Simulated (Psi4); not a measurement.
I₃In, charge +2, triplet, at a GFN2-xTB geometry of the parent state (such geometries of metal compounds can be far from the true shape) (a state made from the parent by changing its charge; the spin is typed, not shown lowest) (all electrons, no relativity).

Psi4 was given this input:
```
memory 2 GB

molecule {
2 3
In   -0.00000000    0.00000000    0.00000000
I     2.59339744   -0.42076413   -0.82340452
I    -0.95084291   -1.26327639    2.25405818
I    -1.64255453    1.68404052   -1.43065366
}

set {
  basis 3-21g
  reference uks
  scf_type pk
}

energy('b3lyp')
print_variables()
```

### Question
What does this run give for the <S^2>, number of basis functions, total energy, nuclear repulsion energy?

### Answer

The <S^2> is 2.012. The number of basis functions is 132. The total energy comes out as -26388.6120 Eh. The nuclear repulsion energy is 2432.5004 Eh.

These values belong to the state on which the SCF converged, which isn't shown to be the lowest.

### Question
Roughly what does it cost on one core?

### Answer
about 15 core-seconds (a rough figure).
